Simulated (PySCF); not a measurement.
PySCF input:

```python
from pyscf import gto, scf, mp, cc as ccmod

mol = gto.M(
    atom='''
    C    -2.28924103    0.17293910   -0.79397812
    C    -1.13101353    0.10602049   -0.04874590
    C     0.17357968    0.47972573   -0.37752851
    Cl    1.51621046   -0.31874010    0.58236746
    H    -2.28557858    0.50528537   -1.82785117
    H    -3.25641829    0.04520633   -0.32266307
    H    -1.25035997   -0.23427618    0.98171423
    H     0.49682817    0.55025431   -1.40993166
    ''',
    basis='cc-pvdz',
    charge=-1,
    spin=0,
    verbose=4,
)

mf = scf.RHF(mol)
mf.conv_tol = 1e-10
mf.max_cycle = 100
mf.kernel()
mp2 = mp.MP2(mf, frozen=8).run()
cc = ccmod.CCSD(mf, frozen=8)
cc.max_cycle = 100
cc.kernel()
et = cc.ccsd_t()
print(f'E(CCSD(T)) = {cc.e_tot + et:.9f}')
```

Which total energy does the run end on?

-575.97281 Eh (CCSD(T)/cc-pVDZ).
